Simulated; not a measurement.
```xyz
9

O    -2.335   -2.954    1.255
C    -1.485   -2.214    0.988
N    -0.536   -1.502    0.752
Sn   -0.288    0.218   -0.163
F    -1.322    1.563    0.668
F    -0.904    0.113   -1.946
N     1.617    0.692   -0.121
C     2.275    1.619   -0.535
O     2.979    2.465   -0.897
```

Total charge 0; spin multiplicity 1. Sn: def2 effective core potential.

Q: List the r2SCAN/def2-TZVPP orbital energies in eV. (Estimate.)

A: The calculation gave: Occupied: -666.41, -666.41, -517.89, -517.89, -386.93, -386.93, -277.53, -277.53, -139.60, -94.45, -94.45, -94.43, -31.61, -31.39, -30.13, -30.13, -29.16, -28.81, -28.80, -28.65, -27.97, -25.27, -25.15, -16.43, -14.30, -13.69, -13.31, -12.70, -12.68, -12.59, -12.46, -12.40, -11.69, -10.72, -10.66, -10.53, -10.42, -8.83, -8.82, -8.65, -8.49. Lowest empty: -3.60, -1.29, -0.53, -0.52, -0.07, 0.21, 0.34, 1.20.
